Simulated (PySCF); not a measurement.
A species of formula C8H14O has this rotational fingerprint, computed with PBE0-D3(BJ)/def2-SVP geometry optimisation, gas phase in PySCF:

* Rotational constants: A = 3000, B = 1378, C = 1249 MHz
* Dipole components: |μa| = 0.05 D, |μb| = 0.00 D, |μc| = 1.39 D
* Inertial defect: -130.56 u·Å²
* κ: -0.85

Question: Which structure is it? (One computed conformer of each.)
A. `[OH:1][CH2:2][C@@H:3]1[CH2:4][C@H:5]2[CH2:6][CH2:7][C@@H:8]1[CH2:9]2` with H–O1–C2–C3 -69°, O1–C2–C3–C4 58°
B. `[CH2:1]=[C:2](/[CH:3]=[CH:4]/[CH3:5])[O:6][CH:7]([CH3:8])[CH3:9]` with C1–C2–C3–C4 179°, C1–C2–O6–C7 0°, C2–O6–C7–C8 157°
C. `[CH3:1][CH2:2][C@:3]12[CH2:4][CH2:5][C@H:6]([CH2:7][CH2:8]1)[O:9]2` with C1–C2–C3–C4 65°
D. `[CH2:1]=[CH:2][O:3][C:4](=[CH2:5])[C:6]([CH3:7])([CH3:8])[CH3:9]` with C1–C2–O3–C4 149°, C2–O3–C4–C5 -22°
E. `[CH2:1]=[C:2]([CH2:3][CH3:4])[C:5](=[CH2:6])[CH2:7][O:8][CH3:9]` with C1–C2–C3–C4 100°, C1–C2–C5–C6 178°, C2–C5–C7–O8 172°, C5–C7–O8–C9 -85°

Answer: C. It is CC[C@]12CC[C@H](CC1)O2, an asymmetric top, point group Cs. The candidates at the same level (rigid rotor, commonest isotopes):

| SMILES | A (MHz) | B (MHz) | C (MHz) | μa (D) | μb (D) | μc (D) | Δ (u·Å²) | point group | rotor |
| --- | --- | --- | --- | --- | --- | --- | --- | --- | --- |
| CC[C@]12CC[C@H](CC1)O2 | 3000 | 1378 | 1249 | 0.05 | 0.00 | 1.39 | -130.56 | Cs | asymmetric top |
| C=C(/C=C/C)OC(C)C | 2701 | 854.3 | 718.2 | 0.63 | 0.39 | 0.08 | -75.00 | C1 | asymmetric top |
| C=COC(=C)C(C)(C)C | 2875 | 1019 | 914.7 | 0.35 | 0.37 | 0.38 | -119.10 | C1 | asymmetric top |
| C=C(CC)C(=C)COC | 3228 | 864.8 | 754.2 | 0.39 | 0.40 | 0.98 | -70.91 | C1 | near-prolate asymmetric top |
| OC[C@@H]1C[C@H]2CC[C@@H]1C2 | 3182 | 1288 | 1230 | 0.63 | 0.67 | 1.10 | -140.41 | C1 | near-prolate asymmetric top |

`C=COC(=C)C(C)(C)C` has C 27 % too low; `OC[C@@H]1C[C@H]2CC[C@@H]1C2` has B 7 % too low; `C=C(CC)C(=C)COC` has C 40 % too low; `C=C(/C=C/C)OC(C)C` has C 43 % too low. In the right answer the mirror of this Cs structure is the ac plane, so μb vanishes by symmetry. No structure here is proved a minimum.

Timing: 5 timed runs behind this (PBE0-D3(BJ)/def2-SVP geometry optimisation; inputs of 23 atoms) took 66 s to 6.3 min of wall time each (median 3.6 min), on one thread of Arm Neoverse N1 or Arm Neoverse V2 (where recorded). Some hosts were shared with other jobs.
